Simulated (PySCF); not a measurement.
## Finite-field polarisability of Rn (radon, neutral)

[Rn], closed-shell 1S. Calculation: PySCF 2.14, in aug-cc-pVDZ-PP with ECP60MDF; a scalar-relativistic core potential. Frozen: 5s2 5p6 5d10. Energy changes in a uniform field (μhartree):

```json
{"axis": "x", "F (au)": "0.0025", "HF": "-96.835", "MP2": "-98.553", "CCSD": "-99.087", "CCSD(T)": "-99.364"}
{"axis": "x", "F (au)": "0.005", "HF": "-387.405", "MP2": "-394.287", "CCSD": "-396.420", "CCSD(T)": "-397.529"}
```

Problem. Derive α along x at CCSD(T) from the two fields.

Solution. With ΔE = −αF²/2 − γF⁴/24, α = −(16 ΔE(F) − ΔE(2F))/(6F²) = 31.79 bohr³.

Problem. And the mean polarisability at each level?

Solution. HF 30.99, MP2 31.54, CCSD 31.71, CCSD(T) 31.79 bohr³. Reference: 35 ± 2 bohr³ (recommended; Schwerdtfeger and Nagle, table of static dipole polarizabilities (2023 update)).

CCSD(T) lies more than 5 % below the reference, which points to too few diffuse and polarisation functions.

A double-zeta set is small for polarisabilities.
